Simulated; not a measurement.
Pb, configuration [Hg] 6p2 (the NIST ground configuration). All-electron calculation, Dirac Kohn-Sham, PBE, spin-unpolarised, spherical densities, point nucleus; open shells fill j = l - 1/2 first. Program: a radial shooting solver on a logarithmic mesh with Libxc functionals.

Normalised radial functions P(r) = r R(r) (large component), r in bohr:

r            5d3/2    5d5/2
0.0008349   0.0000   0.0000
0.00115     0.0000   0.0000
0.001571    0.0001   0.0000
0.002163    0.0002   0.0001
0.002955    0.0003   0.0001
0.00407     0.0007   0.0004
0.00556     0.0015   0.0009
0.007595    0.0031   0.0020
0.01046     0.0068   0.0048
0.01429     0.0144   0.0110
0.01968     0.0302   0.0243
0.02688     0.0598   0.0504
0.03702     0.1129   0.0989
0.05058     0.1915   0.1732
0.0691      0.2838   0.2647
0.09516     0.3412   0.3298
0.13        0.2720   0.2787
0.179       0.0075   0.0363
0.2446     -0.3438  -0.3086
0.3368     -0.4979  -0.4878
0.4601     -0.2039  -0.2377
0.6286      0.4007   0.3399
0.8657      0.9018   0.8544
1.183       0.9662   0.9578
1.629       0.6858   0.7095
2.225       0.3524   0.3830
3.064       0.1255   0.1457
4.186       0.0304   0.0384
5.719       0.0043   0.0062
7.876       0.0003   0.0005
10.76       0.0000   0.0000

5d3/2: eigenvalue -21.625 eV, 2 radial nodes at r = 0.180, 0.516 bohr, <r> = 1.28 bohr, 90 % of the charge inside 1.94 bohr. 5d5/2: eigenvalue -19.051 eV, 2 radial nodes at r = 0.185, 0.529 bohr, <r> = 1.33 bohr, 90 % of the charge inside 2.03 bohr.

Run time: the run behind this took 0.18 s of wall time on one thread of Arm Neoverse V2. The host was shared with other jobs.
